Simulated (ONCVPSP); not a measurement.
## Varying the ONCV potential for Am (Z = 95)

Base potential:

| Property | Result |
| --- | --- |
| Element | Am |
| Generator | ONCVPSP 4.0.1 |
| Type | optimised norm-conserving Vanderbilt (ONCV) |
| Functional | PBE |
| Relativity | scalar-relativistic |
| Frozen core | [Xe] 4f14 5d10 6s2 |
| Valence charge | 15 |
| Reference configuration | 5f7 6p6 7s1 7p1 |
| Partial waves | 7s: rc 3.45 bohr, ncon 4, nbas 9, qcut 1.7 1/bohr, 1 projector; 6p+7p: rc 3.35 bohr, ncon 5, nbas 9, qcut 3.6 1/bohr, 3 projectors, debl 1.4 Ha; d scattering state at 0.1 Ha: rc 2.95 bohr, ncon 5, nbas 10, qcut 3.8 1/bohr, 2 projectors, debl 1 Ha; 5f: rc 1.65 bohr, ncon 3, nbas 8, qcut 8.7 1/bohr, 2 projectors, debl 3.6 Ha |
| Local potential | polynomial inside 1.15 bohr (lpopt 5, dvloc0 6 Ha) |
| Core correction | Teter function, fcfact 4.75, rcfact 1.55 |

In the d channel the program set the typed energies aside and used 0.050, 1.050 Ha.

Cutoffs, loose and tight: the cutoffs (Ha) at which the residual kinetic energy of the hardest occupied pseudo-wave falls to 1 and 0.1 mHa per electron. They do not see the model core or the augmentation charge, which bear on the density cutoff. Test errors are all-electron minus pseudo excitation energies from the reference, over the configurations 5f7 6p6 7s2 7p0; 5f7 6p6 7s1 7p0; 5f7 6p6 7s0 7p0; 5f6 6p6 6d1 7s2 7p0. A dash means not determined; rows that change the core or the reference have their own tests.

A true bound ghost makes a file unfit for plane-wave use even where its test errors are small: the radial tests pick states by their node count and pass the ghost by.

| change | outcome | cutoff, loose | cutoff, tight | bound ghosts | GHOST(+) flags above zero | largest test error (meV) |
| --- | --- | --- | --- | --- | --- | --- |
| base | generated, projector energies reset by the program | 34 Ha | 40 Ha | s | p, d | -33 |
| s: rc 3.82 | generated, projector energies reset by the program | 34 Ha | 40 Ha | s | p, d | -22 |
| local potential polynomial inside 1.15 bohr (lpopt 5, dvloc0 9.5 Ha) | generated, projector energies reset by the program | 34 Ha | 40 Ha | s | p | -40 |

(1) What comes out with this change to the base: core [Rn], valence charge 9; reference 5f7 7s1.75 7p0.25; waves now 7s: rc 3.25 bohr, ncon 4, nbas 7, qcut 2.2 1/bohr, 1 projector; 7p: rc 4.00 bohr, ncon 3, nbas 6, qcut 1.8 1/bohr, 2 projectors, debl 3.2 Ha; d scattering state at 0.46 Ha: rc 3.70 bohr, ncon 4, nbas 7, qcut 3 1/bohr, 2 projectors, debl 2.5 Ha; 5f: rc 1.70 bohr, ncon 4, nbas 8, qcut 10.1 1/bohr, 2 projectors, debl 1.6 Ha; local potential polynomial inside 1.35 bohr (lpopt 5, dvloc0 0 Ha)?

Answers

(1) outcome: failed: ERROR pspot: first pseudo wave function has node, program will stop. Cause: the optimised pseudo-wave of the first projector has a node, so the radial equation cannot be inverted for a potential.

Time and hardware: 4 timed runs behind this (1 unconverged or failed) lasted 0.65 to 9.3 s of wall time each, on one thread (processor not recorded).
